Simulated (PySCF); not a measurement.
**Substituent chemical shifts**

Parent skeleton `[CH2:1]=[C:2]1[CH:3]=[CH:4][CH:5]=[CH:6]1`; one hydrogen on atom 1 is replaced by X. Hydrogens on one atom are averaged.

Calculated, not measured (PySCF): σ from GIAO-PBE0/pcSseg-1, GFN2-xTB structure. Isolated molecule, rapidly exchanging positions averaged, single conformer, no relativistic terms.

Referencing at the same level of theory: 13C (σ = 186.93 ppm) and 1H (σ = 31.72 ppm) against TMS.

Parent (X = H): C1 133.2, C2 160.0, C3 130.6, C4 140.9, C5 140.9, C6 130.6, H(C1) 6.20, H(C3) 6.34, H(C4) 6.71 ppm. Effects are Δδ = δ(X) − δ(H), positive for deshielding.

Task: Order these by the shift of H(C1), most shielded first.
A. X = CH2Cl
B. X = SCH3
C. X = Cl
D. X = SO3-
E. X = OSiH3

Result: A (+0.35 ppm), B (+0.56 ppm), C (+0.72 ppm), E (+1.01 ppm), D (+1.46 ppm).

Task: Order these by the shift of C5, most shielded first.
A. X = N(SiH3)2
B. X = SCH3
C. X = SO3-
D. X = CHCl2

Result: C (-7.1 ppm), A (-5.1 ppm), B (-2.0 ppm), D (+1.3 ppm).

Task: Order these by the shift of C2, most shielded first.
A. X = SO3-
B. X = C2H5
C. X = N(SiH3)2
D. X = CH2Cl
E. X = OSiH3

Result: C (-27.9 ppm), E (-25.3 ppm), A (-11.5 ppm), B (-8.8 ppm), D (-6.5 ppm).

Run times: 10 timed runs behind this (PBE0/pcSseg-1 NMR shielding; inputs of 12 to 24 atoms) needed 9.9 to 75 s of wall time each (median 38 s), on one thread of Arm Neoverse N1 or Arm Neoverse V2 (where recorded). Some hosts were shared with other jobs.
